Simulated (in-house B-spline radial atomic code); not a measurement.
# Ionising the protactinium ion Pa⁶⁺ with different functionals

Computed with an all-electron radial atomic-structure program (B-spline basis): scalar-relativistic (spin-free X2C) Hamiltonian, Fermi nucleus of rms radius 5.69952 fm, spin-polarised at highest spin, spherical fractional occupations for the functionals, and exact exchange of hybrids averaged over the configuration. The ionisation energy is the difference of two self-consistent energies, [Xe] 4f14 5d10 6s2 6p5 → [Xe] 4f14 5d10 6s2 6p4, without Breit or QED terms; ε is the level of the shell that loses the electron (its least bound occupied spin orbital). There is no spin-orbit coupling in this Hamiltonian.

| method | rung | ΔSCF (eV) | -ε(6p) (eV) |
| --- | --- | --- | --- |
| PBE0 | global hybrid | 88.81 | 84.22 |
| B3LYP | global hybrid | 88.88 | 83.90 |
| TPSSh | global hybrid | 88.75 | 83.21 |
| BHandHLYP | global hybrid | 88.69 | 85.72 |
| r2SCAN0 | global hybrid | 88.82 | 84.38 |
| B97-1 | global hybrid | 88.75 | 83.88 |
| HSE06 | range-separated hybrid | 88.77 | 83.73 |
| wB97X | range-separated hybrid | 88.65 | 86.62 |
| CAM-B3LYP | range-separated hybrid | 88.89 | 85.75 |
| LC-wPBE | range-separated hybrid | 88.83 | 87.26 |

Task: Among the functionals, which spreads more, the ΔSCF values or the orbital energies?

Result: The orbital energies: ΔSCF values span about 0.24 eV and the orbital energies 4.05 eV; here energy differences depend much less on the functional than eigenvalues do.

Task: How do they compare with the NIST value?

Result: NIST lists 85 eV ± 2 (tabulated theory, ground level to ground level). Errors run from +3.55 to +3.79 eV; all lie within about twice that uncertainty, so the table can't rank the methods.

Cost: 10 timed runs behind this took 2.5 to 14 s of wall time each (median 3.5 s), on one thread (processor not recorded).
